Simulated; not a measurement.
Harmonic frequencies (cm⁻¹) at PBE0-D4/def2-TZVP from the program: 34, 82, 100, 169, 218, 244, 262, 395, 501, 588, 615, 725, 848, 890, 914, 942, 2235, 2249.

Each molecule was computed in one conformer, which needn't be the lowest.

Which molecule is it?
A. `F[SiH2][Si](F)(Cl)Cl`
B. `F[Si](F)(Cl)[SiH2]Cl`
C. `F[SiH](F)[SiH](Cl)Cl`
D. `F[Si@@H](Cl)[Si@@H](F)Cl`

A.

Wall-clock times of runs on species here: PBE0-D4/def2-TZVP vibrational analysis (4 runs), 1.7 to 2.7 min each. They ran on 4 threads of various AMD EPYC, Arm Neoverse and Intel Xeon processors. Shared hosts; development build.
